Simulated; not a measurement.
C7H15, charge +1, singlet, geometry from GFN2-xTB (a state made from the parent by changing its charge), with bond 9-1 at 1.8 times its length; SC-NEVPT2/STO-3G, CASSCF(6,4) run with an electronic-structure code.

The input:
Input:
```yaml
crystal:
  periodic: [false, false, false]
  atoms:
    - {symbol: C, position_ang: [3.47808653, 0.39832309, 0.06565836]}
    - {symbol: C, position_ang: [2.17975663, -0.21676321, -0.43307674]}
    - {symbol: C, position_ang: [1.07554768, -0.13591767, 0.64014266]}
    - {symbol: C, position_ang: [-0.13167933, -0.86179431, 0.38136562]}
    - {symbol: C, position_ang: [-1.44787847, -0.40741157, 0.69887350]}
    - {symbol: C, position_ang: [-1.88679684, 0.23428623, -0.68551106]}
    - {symbol: C, position_ang: [-3.31140267, 0.74128094, -0.53793671]}
    - {symbol: H, position_ang: [3.88677099, -0.16381232, 0.90136952]}
    - {symbol: H, position_ang: [3.20861605, 2.25285652, 0.62824134]}
    - {symbol: H, position_ang: [4.21372833, 0.39461908, -0.73372822]}
    - {symbol: H, position_ang: [1.83396548, 0.32813178, -1.31343554]}
    - {symbol: H, position_ang: [2.34638326, -1.25509736, -0.72171046]}
    - {symbol: H, position_ang: [1.48859326, -0.67423169, 1.51588324]}
    - {symbol: H, position_ang: [0.89855513, 0.89022007, 0.97585919]}
    - {symbol: H, position_ang: [-0.04121128, -1.78739482, -0.18237595]}
    - {symbol: H, position_ang: [-1.48469507, 0.36985816, 1.46052621]}
    - {symbol: H, position_ang: [-2.15587219, -1.20826895, 0.90689444]}
    - {symbol: H, position_ang: [-1.21659489, 1.05770791, -0.92908743]}
    - {symbol: H, position_ang: [-1.83571107, -0.51480461, -1.47467886]}
    - {symbol: H, position_ang: [-3.39033013, 1.49128058, 0.24401691]}
    - {symbol: H, position_ang: [-3.60196017, 1.19859515, -1.48248564]}
    - {symbol: H, position_ang: [-4.00380331, -0.06744318, -0.32234552]}
basis:
  gaussian:
    orbitals: STO-3G
total_charge: 1
magnetization: {spin_polarized: false}
correlation: {method: sc_nevpt2, electrons: all, active_space: {window: {electrons: 6, orbitals: 4}}}
```

**Question.** Write the output that the program gives for this input, abridged.

**Answer.** 
```
Functional definition: HF
708 factors; integrals over basis functions are off by at most 4.4e-5 eV
mean field evaluation 1: about -7348.5065 eV, gradient 2.1e1 eV
mean field evaluation 2: about -7348.9290 eV, gradient 2.1e1 eV
mean field evaluation 4: about -7350.7081 eV, gradient 1.9e0 eV
mean field evaluation 8: about -7350.7229 eV, gradient 2.5e-4 eV
mean field -7350.72289457 eV, -270.1340838765 hartree, gradient 2.7e-6 eV, S^2 0.000000; 0 other end points of the search recorded, 0 dependent functions left out; unrestricted orbitals would lower it
reference -7350.72289457 eV, -270.1340838765 hartree; 28, 28 occupied and 22, 22 virtual orbitals, 708 factors
state -7353.10388841 eV, -270.2215837862 hartree
state -7353.10388841 eV, -270.2215837862 hartree; corrected -7362.56828667 eV, -270.5693940073 hartree
WARN: 1 active orbitals are nearly empty or full. The corrections depend on them more than the energy does, and are more stable in an active space without them
Total energy: -7362.56828667 eV, -270.5693940073 hartree
```
